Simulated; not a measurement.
Results of a calculation; reference values are marked as such.
Sm, configuration [Xe] 4f6 6s2. Level of theory: Dirac Kohn-Sham, OLYP, spin-unpolarised, spherical densities, finite nucleus; open shells fill j = l - 1/2 first; Fermi nuclear charge, rms radius 5.0819 fm (a radial shooting solver on a logarithmic mesh with Libxc functionals).

Spin-orbit splittings of the eigenvalues, e(l+1/2) - e(l-1/2), with zeta = 2 splitting/(2l+1) and mean radii in bohr:

| shell | occ. | splitting (eV) | zeta (eV) | <r> j=l-1/2 | <r> j=l+1/2 |
|---|---|---|---|---|---|
| 2p | 6 | 602.7 | 401.8 | 0.08073 | 0.08735 |
| 3p | 6 | 122.1 | 81.43 | 0.2441 | 0.2568 |
| 3d | 10 | 26.58 | 10.63 | 0.2284 | 0.2324 |
| 4p | 6 | 26.83 | 17.89 | 0.5930 | 0.6220 |
| 4d | 10 | 4.800 | 1.920 | 0.6642 | 0.6746 |
| 4f | 6 | 0.5440 | 0.1554 | 1.001 | 1.023 |
| 5p | 6 | 3.547 | 2.364 | 1.590 | 1.685 |

The run behind this took 0.16 s on one thread (processor not recorded).
